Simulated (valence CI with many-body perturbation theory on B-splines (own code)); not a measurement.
**E1 transitions of Lv¹¹¹⁺**

Method: relativistic CI+MBPT: three valence electrons over a frozen Dirac-Fock core [He], a basis of 11 s, 11 p, 9 d, 7 f, 5 g, 2 h, 1 i functions for each j, with the one-electron correlation potential Σ1, the two-electron term Σ2, the three-electron term Σ3, Breit, model QED; selected CI, second order for the rest (own B-spline code, finite nucleus).

No measured spectrum was set against this ion. As an estimate, large intervals hold to a few tenths of a per cent, small ones and those within an open d or f shell to about a per cent. The start configuration was taken from a lighter ion of the sequence.

Lines 51 to 100 of 296 in falling wavelength, among levels below 403600 × 10³ cm⁻¹, chosen from the strongest by gf and those to the six lowest levels. Wavelengths and rates use the calculated energies. Electric multipoles are in the length gauge, E1 and E2 with the static RPA response of the core. Weak lines are less certain than strong ones. Lines between different terms over intervals too small for the method are left out, as are lines whose strength nearly cancels.

Levels are named by their leading jj configuration (3d3/2^4 stands for four electrons in 3d with j = 3/2), which in mixed levels can hold well under half, so a name can repeat and another be missing. Letters in brackets count levels of one name in rising energy.

```csv
λ vac (Å),Upper,Lower,A (s⁻¹),log gf,Branch %
2.924,(2p1/2^2 3p3/2) J=3/2,(2p1/2^2 3s) J=1/2,2.31e+14,0.07,19.4
2.924,(2s^2 3d3/2) J=3/2,(2s^2 3p1/2) J=1/2,1.51e+14,-0.11,1.1
2.912,(2s 2p1/2 3d3/2) J=3/2 [a],(2s 2p1/2 3p1/2) J=1/2 [a],1.66e+14,-0.07,4.0
2.907,(2s 2p1/2 3d3/2) J=5/2,(2s 2p1/2 3p1/2) J=3/2,1.77e+14,0.13,8.4
2.904,(2s 2p1/2 3p3/2) J=3/2 [a],(2s 2p1/2 3s) J=1/2 [a],2.06e+14,0.02,39.1
2.902,(2s 2p1/2 3p3/2) J=5/2,(2s 2p1/2 3s) J=3/2,2.41e+14,0.26,82.0
2.901,(2s^2 3p3/2) J=3/2,(2s^2 3s) J=1/2,2.40e+14,0.08,64.0
2.894,(2s 2p1/2 3d3/2) J=3/2 [b],(2s 2p1/2 3p1/2) J=3/2,7.63e+13,-0.42,0.5
2.890,(2s 2p1/2 3p3/2) J=3/2 [b],(2s 2p1/2 3s) J=3/2,1.06e+14,-0.28,11.0
1.741,(2p1/2^2 4p1/2) J=1/2,(2p1/2^2 3d3/2) J=3/2,2.86e+14,-0.59,7.4
1.740,(2s 2p1/2 4p1/2) J=1/2 [a],(2s 2p1/2 3d3/2) J=3/2 [a],2.76e+14,-0.60,13.8
1.739,(2s 2p1/2 4p1/2) J=3/2,(2s 2p1/2 3d3/2) J=5/2,2.14e+14,-0.41,7.2
1.738,(2s^2 4p1/2) J=1/2,(2s^2 3d3/2) J=3/2,2.75e+14,-0.60,22.2
1.736,(2s 2p1/2 4p1/2) J=1/2 [b],(2s 2p1/2 3d3/2) J=3/2 [b],1.62e+14,-0.83,7.5
1.732,(2s 2p1/2 4s) J=3/2,(2s 2p1/2 3p3/2) J=3/2 [b],1.55e+14,-0.55,7.8
1.730,(2p1/2^2 4s) J=1/2,(2p1/2^2 3p3/2) J=3/2,7.22e+14,-0.19,40.0
1.729,(2s 2p1/2 4s) J=1/2 [a],(2s 2p1/2 3p3/2) J=3/2 [a],7.00e+14,-0.20,36.5
1.728,(2s 2p1/2 4s) J=1/2 [b],(2s 2p1/2 3p3/2) J=1/2,3.00e+14,-0.57,16.3
1.728,(2s 2p1/2 4s) J=3/2,(2s 2p1/2 3p3/2) J=5/2,5.47e+14,-0.01,27.4
1.727,(2s^2 4s) J=1/2,(2s^2 3p3/2) J=3/2,7.28e+14,-0.19,35.8
1.727,(2s 2p1/2 4s) J=1/2 [b],(2s 2p1/2 3p3/2) J=3/2 [b],4.03e+14,-0.44,21.9
1.545,(2p1/2^2 4p3/2) J=3/2,(2p1/2^2 3d5/2) J=5/2,9.37e+13,-0.87,9.2
1.545,(2s^2 4p3/2) J=3/2,(2s^2 3d5/2) J=5/2,9.67e+13,-0.86,31.4
1.543,(2s 2p1/2 4p3/2) J=5/2,(2s 2p1/2 3d5/2) J=7/2,8.43e+13,-0.74,30.0
1.476,(2s 2p1/2 4f5/2) J=3/2,(2s 2p1/2 3d5/2) J=3/2,1.12e+14,-0.84,4.5
1.475,(2p1/2^2 4f5/2) J=5/2,(2p1/2^2 3d5/2) J=5/2,1.39e+14,-0.56,5.8
1.475,(2s 2p1/2 4f5/2) J=5/2 [b],(2s 2p1/2 3d5/2) J=5/2 [b],9.70e+13,-0.72,4.0
1.473,(2s 2p1/2 4f5/2) J=5/2 [a],(2s 2p1/2 3d5/2) J=5/2 [a],1.30e+14,-0.60,5.3
1.472,(2s^2 4f5/2) J=5/2,(2s^2 3d5/2) J=5/2,1.39e+14,-0.57,5.6
1.472,(2s 2p1/2 4f5/2) J=7/2,(2s 2p1/2 3d5/2) J=7/2,1.28e+14,-0.48,5.4
1.454,(2s 2p1/2 4f7/2) J=7/2 [a],(2s 2p1/2 3d5/2) J=5/2 [b],1.34e+14,-0.47,5.9
1.449,(2s 2p1/2 4f7/2) J=5/2,(2s 2p1/2 3d5/2) J=3/2,1.91e+15,0.56,83.7
1.448,(2p1/2^2 4f7/2) J=7/2,(2p1/2^2 3d5/2) J=5/2,2.15e+15,0.73,94.5
1.448,(2s 2p1/2 4f7/2) J=7/2 [b],(2s 2p1/2 3d5/2) J=5/2 [b],1.85e+15,0.67,81.4
1.448,(2s 2p1/2 4f7/2) J=5/2,(2s 2p1/2 3d5/2) J=5/2 [b],2.17e+14,-0.39,9.5
1.446,(2s 2p1/2 4f7/2) J=7/2 [a],(2s 2p1/2 3d5/2) J=5/2 [a],2.01e+15,0.70,88.7
1.445,(2s^2 4f7/2) J=7/2,(2s^2 3d5/2) J=5/2,2.15e+15,0.73,94.6
1.445,(2s 2p1/2 4f7/2) J=9/2,(2s 2p1/2 3d5/2) J=7/2,2.15e+15,0.83,94.7
1.445,(2s 2p1/2 4f7/2) J=7/2 [b],(2s 2p1/2 3d5/2) J=7/2,1.77e+14,-0.35,7.8
1.440,(2s 2p1/2 4f7/2) J=7/2 [b],(2s 2p1/2 3d5/2) J=5/2 [a],1.22e+14,-0.52,5.3
1.388,(2p1/2^2 4d3/2) J=3/2,(2p1/2^2 3p3/2) J=3/2,2.05e+14,-0.63,13.5
1.386,(2s 2p1/2 4d3/2) J=3/2 [a],(2s 2p1/2 3p3/2) J=3/2 [a],1.89e+14,-0.66,6.7
1.385,(2s 2p1/2 4d3/2) J=5/2,(2s 2p1/2 3p3/2) J=5/2,1.76e+14,-0.52,12.7
1.383,(2s^2 4d3/2) J=3/2,(2s^2 3p3/2) J=3/2,2.04e+14,-0.63,3.5
1.351,(2s 2p1/2 4f5/2) J=5/2 [a],(2s 2p1/2 3d3/2) J=3/2 [b],1.62e+14,-0.58,6.6
1.346,(2s 2p1/2 4f5/2) J=3/2,(2s 2p1/2 3d3/2) J=1/2,1.64e+15,0.25,66.1
1.345,(2s 2p1/2 4f5/2) J=5/2 [b],(2s 2p1/2 3d3/2) J=3/2 [b],1.69e+15,0.44,69.0
1.345,(2s 2p1/2 4f5/2) J=3/2,(2s 2p1/2 3d3/2) J=3/2 [b],5.02e+14,-0.26,20.2
1.345,(2p1/2^2 4f5/2) J=5/2,(2p1/2^2 3d3/2) J=3/2,2.20e+15,0.55,91.3
1.344,(2s 2p1/2 4f5/2) J=5/2 [a],(2s 2p1/2 3d3/2) J=3/2 [a],2.03e+15,0.52,83.3
```

The calculation behind this took 1.8 min of wall time on one thread of Arm Neoverse V1. The host was shared with other jobs.
